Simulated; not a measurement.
**Molecular dynamics of CH6BFO**

input.yaml

```yaml
crystal:
  periodic: [false, false, false]
  atoms:
    - { symbol: B, position_ang: [0.175741, -0.388564, -0.251483] }
    - { symbol: F, position_ang: [-0.460169, -0.156469, 1.763035] }
    - { symbol: H, position_ang: [1.118426, 0.354771, -0.151397] }
    - { symbol: H, position_ang: [-0.837205, -0.127473, -0.861036] }
    - { symbol: O, position_ang: [0.422182, -1.698493, 0.101015] }
    - { symbol: C, position_ang: [-0.600898, -2.65969, -0.098495] }
    - { symbol: H, position_ang: [-0.1372, -3.659626, -0.155313] }
    - { symbol: H, position_ang: [-1.317445, -2.63858, 0.74605] }
    - { symbol: H, position_ang: [-1.156431, -2.451776, -1.031982] }
    - { symbol: H, position_ang: [0.082799, -0.948298, 1.624605] }
basis:
  gaussian: { orbitals: "6-31G*" }
hamiltonian:
  xc: lda
md:
  timestep: 0.5
  n_steps: 200
  ensemble: nve
  temperature: 300.0
  initial_velocities: maxwell_boltzmann
  seed: 9964
```

Run as:

```bash
$ dft run input.yaml --threads 1 --pin off --max-ram 2048MiB --backend cpu --events-out ev --progress --plain --runs-dir out
```

It starts at the highest image of a converged band. Of that band: The top lies less than 8 meV above the higher end, about what the thresholds resolve: that end is a shoulder or a very shallow well. A vibrational analysis at the climbing image gives one clearly imaginary mode, 59i cm⁻¹: a first-order saddle point.

Output, in part (one step line in 3, the closing report, with atoms numbered from 0):

```
md step     0: t =     0.00 fs  T =   300.0 K  F+E_penalty+E_count = -6524.04445467 eV  E_kin = 0.310224 eV  conserved = -6523.73423067 eV  (25 SCF iters)
md step     3: t =     1.50 fs  T =   240.1 K  F+E_penalty+E_count = -6523.98164164 eV  E_kin = 0.248282 eV  conserved = -6523.73335988 eV  (29 SCF iters)
md step     6: t =     3.00 fs  T =   152.4 K  F+E_penalty+E_count = -6523.89012462 eV  E_kin = 0.157576 eV  conserved = -6523.73254908 eV  (28 SCF iters)
md step     9: t =     4.50 fs  T =   135.6 K  F+E_penalty+E_count = -6523.87314210 eV  E_kin = 0.140230 eV  conserved = -6523.73291174 eV  (29 SCF iters)
md step    12: t =     6.00 fs  T =   152.3 K  F+E_penalty+E_count = -6523.89104281 eV  E_kin = 0.157524 eV  conserved = -6523.73351881 eV  (29 SCF iters)
md step    15: t =     7.50 fs  T =   136.3 K  F+E_penalty+E_count = -6523.87416686 eV  E_kin = 0.140967 eV  conserved = -6523.73320027 eV  (28 SCF iters)
md step    18: t =     9.00 fs  T =   127.0 K  F+E_penalty+E_count = -6523.86404782 eV  E_kin = 0.131358 eV  conserved = -6523.73268993 eV  (28 SCF iters)
md step    21: t =    10.50 fs  T =   176.4 K  F+E_penalty+E_count = -6523.91575995 eV  E_kin = 0.182383 eV  conserved = -6523.73337744 eV  (28 SCF iters)
md step    24: t =    12.00 fs  T =   210.1 K  F+E_penalty+E_count = -6523.95107401 eV  E_kin = 0.217286 eV  conserved = -6523.73378798 eV  (28 SCF iters)
md step    27: t =    13.50 fs  T =   174.9 K  F+E_penalty+E_count = -6523.91416613 eV  E_kin = 0.180874 eV  conserved = -6523.73329173 eV  (29 SCF iters)
md step    30: t =    15.00 fs  T =   124.0 K  F+E_penalty+E_count = -6523.86097425 eV  E_kin = 0.128180 eV  conserved = -6523.73279436 eV  (29 SCF iters)
md step    33: t =    16.50 fs  T =   114.9 K  F+E_penalty+E_count = -6523.85183459 eV  E_kin = 0.118820 eV  conserved = -6523.73301507 eV  (29 SCF iters)
md step    36: t =    18.00 fs  T =   127.0 K  F+E_penalty+E_count = -6523.86460957 eV  E_kin = 0.131336 eV  conserved = -6523.73327334 eV  (27 SCF iters)
md step    39: t =    19.50 fs  T =   135.3 K  F+E_penalty+E_count = -6523.87295928 eV  E_kin = 0.139932 eV  conserved = -6523.73302693 eV  (30 SCF iters)
md step    42: t =    21.00 fs  T =   159.9 K  F+E_penalty+E_count = -6523.89861889 eV  E_kin = 0.165307 eV  conserved = -6523.73331144 eV  (30 SCF iters)
md step    45: t =    22.50 fs  T =   174.2 K  F+E_penalty+E_count = -6523.91358825 eV  E_kin = 0.180117 eV  conserved = -6523.73347120 eV  (30 SCF iters)
md step    48: t =    24.00 fs  T =   158.4 K  F+E_penalty+E_count = -6523.89703757 eV  E_kin = 0.163820 eV  conserved = -6523.73321743 eV  (28 SCF iters)
md step    51: t =    25.50 fs  T =   140.4 K  F+E_penalty+E_count = -6523.87819476 eV  E_kin = 0.145171 eV  conserved = -6523.73302411 eV  (29 SCF iters)
md step    54: t =    27.00 fs  T =   140.7 K  F+E_penalty+E_count = -6523.87875785 eV  E_kin = 0.145520 eV  conserved = -6523.73323793 eV  (28 SCF iters)
md step    57: t =    28.50 fs  T =   133.3 K  F+E_penalty+E_count = -6523.87121466 eV  E_kin = 0.137808 eV  conserved = -6523.73340677 eV  (29 SCF iters)
md step    60: t =    30.00 fs  T =   110.0 K  F+E_penalty+E_count = -6523.84638998 eV  E_kin = 0.113716 eV  conserved = -6523.73267442 eV  (28 SCF iters)
md step    63: t =    31.50 fs  T =   146.5 K  F+E_penalty+E_count = -6523.88444174 eV  E_kin = 0.151509 eV  conserved = -6523.73293315 eV  (28 SCF iters)
md step    66: t =    33.00 fs  T =   209.2 K  F+E_penalty+E_count = -6523.95036812 eV  E_kin = 0.216356 eV  conserved = -6523.73401185 eV  (28 SCF iters)
md step    69: t =    34.50 fs  T =   184.6 K  F+E_penalty+E_count = -6523.92434422 eV  E_kin = 0.190878 eV  conserved = -6523.73346618 eV  (29 SCF iters)
md step    72: t =    36.00 fs  T =   127.2 K  F+E_penalty+E_count = -6523.86425205 eV  E_kin = 0.131554 eV  conserved = -6523.73269797 eV  (29 SCF iters)
md step    75: t =    37.50 fs  T =   124.2 K  F+E_penalty+E_count = -6523.86156901 eV  E_kin = 0.128431 eV  conserved = -6523.73313754 eV  (29 SCF iters)
md step    78: t =    39.00 fs  T =   132.3 K  F+E_penalty+E_count = -6523.87035394 eV  E_kin = 0.136795 eV  conserved = -6523.73355924 eV  (29 SCF iters)
md step    81: t =    40.50 fs  T =   102.7 K  F+E_penalty+E_count = -6523.83931178 eV  E_kin = 0.106174 eV  conserved = -6523.73313747 eV  (28 SCF iters)
md step    84: t =    42.00 fs  T =    87.6 K  F+E_penalty+E_count = -6523.82317464 eV  E_kin = 0.090620 eV  conserved = -6523.73255485 eV  (28 SCF iters)
md step    87: t =    43.50 fs  T =   147.5 K  F+E_penalty+E_count = -6523.88568734 eV  E_kin = 0.152483 eV  conserved = -6523.73320425 eV  (28 SCF iters)
md step    90: t =    45.00 fs  T =   209.7 K  F+E_penalty+E_count = -6523.95070966 eV  E_kin = 0.216859 eV  conserved = -6523.73385035 eV  (29 SCF iters)
md step    93: t =    46.50 fs  T =   197.2 K  F+E_penalty+E_count = -6523.93739302 eV  E_kin = 0.203951 eV  conserved = -6523.73344241 eV  (26 SCF iters)
md step    96: t =    48.00 fs  T =   157.8 K  F+E_penalty+E_count = -6523.89587091 eV  E_kin = 0.163131 eV  conserved = -6523.73273971 eV  (29 SCF iters)
md step    99: t =    49.50 fs  T =   170.1 K  F+E_penalty+E_count = -6523.90906061 eV  E_kin = 0.175910 eV  conserved = -6523.73315054 eV  (29 SCF iters)
md step   102: t =    51.00 fs  T =   189.4 K  F+E_penalty+E_count = -6523.92967265 eV  E_kin = 0.195895 eV  conserved = -6523.73377740 eV  (29 SCF iters)
md step   105: t =    52.50 fs  T =   154.8 K  F+E_penalty+E_count = -6523.89304444 eV  E_kin = 0.160103 eV  conserved = -6523.73294193 eV  (29 SCF iters)
md step   108: t =    54.00 fs  T =   153.1 K  F+E_penalty+E_count = -6523.89093448 eV  E_kin = 0.158269 eV  conserved = -6523.73266543 eV  (29 SCF iters)
md step   111: t =    55.50 fs  T =   213.6 K  F+E_penalty+E_count = -6523.95448080 eV  E_kin = 0.220894 eV  conserved = -6523.73358632 eV  (26 SCF iters)
md step   114: t =    57.00 fs  T =   234.5 K  F+E_penalty+E_count = -6523.97621433 eV  E_kin = 0.242475 eV  conserved = -6523.73373964 eV  (29 SCF iters)
md step   117: t =    58.50 fs  T =   192.3 K  F+E_penalty+E_count = -6523.93195949 eV  E_kin = 0.198873 eV  conserved = -6523.73308609 eV  (29 SCF iters)
md step   120: t =    60.00 fs  T =   161.2 K  F+E_penalty+E_count = -6523.89956282 eV  E_kin = 0.166645 eV  conserved = -6523.73291821 eV  (29 SCF iters)
md step   123: t =    61.50 fs  T =   162.0 K  F+E_penalty+E_count = -6523.90099734 eV  E_kin = 0.167528 eV  conserved = -6523.73346949 eV  (29 SCF iters)
md step   126: t =    63.00 fs  T =   137.7 K  F+E_penalty+E_count = -6523.87581767 eV  E_kin = 0.142412 eV  conserved = -6523.73340553 eV  (29 SCF iters)
md step   129: t =    64.50 fs  T =   101.6 K  F+E_penalty+E_count = -6523.83770939 eV  E_kin = 0.105032 eV  conserved = -6523.73267728 eV  (26 SCF iters)
md step   132: t =    66.00 fs  T =   128.4 K  F+E_penalty+E_count = -6523.86583785 eV  E_kin = 0.132762 eV  conserved = -6523.73307539 eV  (29 SCF iters)
md step   135: t =    67.50 fs  T =   176.2 K  F+E_penalty+E_count = -6523.91587811 eV  E_kin = 0.182236 eV  conserved = -6523.73364168 eV  (29 SCF iters)
md step   138: t =    69.00 fs  T =   179.1 K  F+E_penalty+E_count = -6523.91854222 eV  E_kin = 0.185242 eV  conserved = -6523.73329975 eV  (29 SCF iters)
md step   141: t =    70.50 fs  T =   168.0 K  F+E_penalty+E_count = -6523.90674241 eV  E_kin = 0.173683 eV  conserved = -6523.73305929 eV  (30 SCF iters)
md step   144: t =    72.00 fs  T =   171.9 K  F+E_penalty+E_count = -6523.91111128 eV  E_kin = 0.177802 eV  conserved = -6523.73330883 eV  (30 SCF iters)
md step   147: t =    73.50 fs  T =   165.5 K  F+E_penalty+E_count = -6523.90458497 eV  E_kin = 0.171121 eV  conserved = -6523.73346404 eV  (27 SCF iters)
md step   150: t =    75.00 fs  T =   135.0 K  F+E_penalty+E_count = -6523.87273116 eV  E_kin = 0.139608 eV  conserved = -6523.73312320 eV  (29 SCF iters)
md step   153: t =    76.50 fs  T =   121.4 K  F+E_penalty+E_count = -6523.85847952 eV  E_kin = 0.125555 eV  conserved = -6523.73292442 eV  (29 SCF iters)
md step   156: t =    78.00 fs  T =   146.3 K  F+E_penalty+E_count = -6523.88463388 eV  E_kin = 0.151330 eV  conserved = -6523.73330395 eV  (29 SCF iters)
md step   159: t =    79.50 fs  T =   166.0 K  F+E_penalty+E_count = -6523.90511971 eV  E_kin = 0.171632 eV  conserved = -6523.73348745 eV  (29 SCF iters)
md step   162: t =    81.00 fs  T =   157.1 K  F+E_penalty+E_count = -6523.89557826 eV  E_kin = 0.162423 eV  conserved = -6523.73315479 eV  (29 SCF iters)
md step   165: t =    82.50 fs  T =   153.6 K  F+E_penalty+E_count = -6523.89195248 eV  E_kin = 0.158883 eV  conserved = -6523.73306907 eV  (29 SCF iters)
md step   168: t =    84.00 fs  T =   164.7 K  F+E_penalty+E_count = -6523.90370133 eV  E_kin = 0.170292 eV  conserved = -6523.73340896 eV  (29 SCF iters)
md step   171: t =    85.50 fs  T =   156.3 K  F+E_penalty+E_count = -6523.89495739 eV  E_kin = 0.161614 eV  conserved = -6523.73334319 eV  (28 SCF iters)
md step   174: t =    87.00 fs  T =   137.7 K  F+E_penalty+E_count = -6523.87540505 eV  E_kin = 0.142399 eV  conserved = -6523.73300639 eV  (28 SCF iters)
md step   177: t =    88.50 fs  T =   148.5 K  F+E_penalty+E_count = -6523.88665269 eV  E_kin = 0.153512 eV  conserved = -6523.73314065 eV  (28 SCF iters)
md step   180: t =    90.00 fs  T =   172.4 K  F+E_penalty+E_count = -6523.91184182 eV  E_kin = 0.178269 eV  conserved = -6523.73357272 eV  (29 SCF iters)
md step   183: t =    91.50 fs  T =   162.6 K  F+E_penalty+E_count = -6523.90145827 eV  E_kin = 0.168134 eV  conserved = -6523.73332413 eV  (29 SCF iters)
md step   186: t =    93.00 fs  T =   141.9 K  F+E_penalty+E_count = -6523.87968621 eV  E_kin = 0.146728 eV  conserved = -6523.73295801 eV  (29 SCF iters)
md step   189: t =    94.50 fs  T =   149.4 K  F+E_penalty+E_count = -6523.88770179 eV  E_kin = 0.154495 eV  conserved = -6523.73320719 eV  (29 SCF iters)
md step   192: t =    96.00 fs  T =   155.4 K  F+E_penalty+E_count = -6523.89431784 eV  E_kin = 0.160732 eV  conserved = -6523.73358629 eV  (30 SCF iters)
md step   195: t =    97.50 fs  T =   122.2 K  F+E_penalty+E_count = -6523.85952581 eV  E_kin = 0.126415 eV  conserved = -6523.73311101 eV  (30 SCF iters)
md step   198: t =    99.00 fs  T =   109.9 K  F+E_penalty+E_count = -6523.84621172 eV  E_kin = 0.113670 eV  conserved = -6523.73254189 eV  (28 SCF iters)
md step   200: t =   100.00 fs  T =   148.5 K  F+E_penalty+E_count = -6523.88657841 eV  E_kin = 0.153512 eV  conserved = -6523.73306618 eV  (27 SCF iters)
Total energy: -6523.88659895 eV, -239.7484104623 hartree
Atom 0 at     0.124770    -0.366792    -0.263770 Å, force    -0.902834    -0.444440    -0.404845 eV/Å
Atom 1 at    -0.410908    -0.193059     1.796928 Å, force    -0.337366     0.459262     0.128660 eV/Å
Atom 2 at     0.942461     0.477346    -0.163048 Å, force     0.639986     0.187927     0.067187 eV/Å
Atom 3 at    -0.892455    -0.203934    -0.916530 Å, force     0.077690     0.081924     0.212406 eV/Å
Atom 4 at     0.418795    -1.670523     0.096799 Å, force    -0.359559    -0.448787    -0.185402 eV/Å
Atom 5 at    -0.608894    -2.655424    -0.126127 Å, force     1.173247    -0.137761     0.931871 eV/Å
Atom 6 at    -0.596780    -3.414236     0.669479 Å, force     0.626733    -0.209220     0.171280 eV/Å
Atom 7 at    -1.591297    -2.261631    -0.021137 Å, force    -1.306092     1.044393    -0.307320 eV/Å
Atom 8 at    -0.489719    -3.164864    -1.076685 Å, force     0.194338    -0.074786    -0.618140 eV/Å
Atom 9 at     0.147938    -0.942287     1.567977 Å, force     0.193856    -0.458510     0.004303 eV/Å
Dipole moment:    -0.100772    -0.493188    -0.048639 e Å
```

The run went to its last step. The conserved energy stayed within 0.17 meV per atom of its start (net change 0.12 meV per atom), so the integration is sound. A run of 0.1 ps of so small a system gives no equilibrium averages. The orbitals stay closed-shell, which can raise the energy where a bond breaks towards radicals; this wasn't checked here.

Between its relaxed ends the band would form F2–H10 and break B1–F2, O5–H10. These pairs go: F2–H10 0.97 → 0.96 Å, B1–F2 2.13 → 2.14 Å, O5–H10 1.73 → 1.66 Å. In the last frame they stand as after the step (other bonds may differ from the relaxed reactants and products). It ends as CH5BO + FH. Pairs count as bonded within 1.25 times the sum of covalent radii (0.12 Å more for H–H).

Last frame:

```xyz
10
Properties=species:S:1:pos:R:3
B 0.125 -0.367 -0.264
F -0.411 -0.193 1.797
H 0.943 0.477 -0.163
H -0.892 -0.204 -0.916
O 0.419 -1.671 0.097
C -0.609 -2.655 -0.126
H -0.597 -3.414 0.669
H -1.591 -2.262 -0.021
H -0.490 -3.165 -1.077
H 0.148 -0.942 1.568
```

The run took 4.4 min on 1 thread of Intel(R) Xeon(R) Platinum 8259CL CPU @ 2.50GHz (Skylake/Cascade Lake) (shared host), peak memory 0.14 GiB.
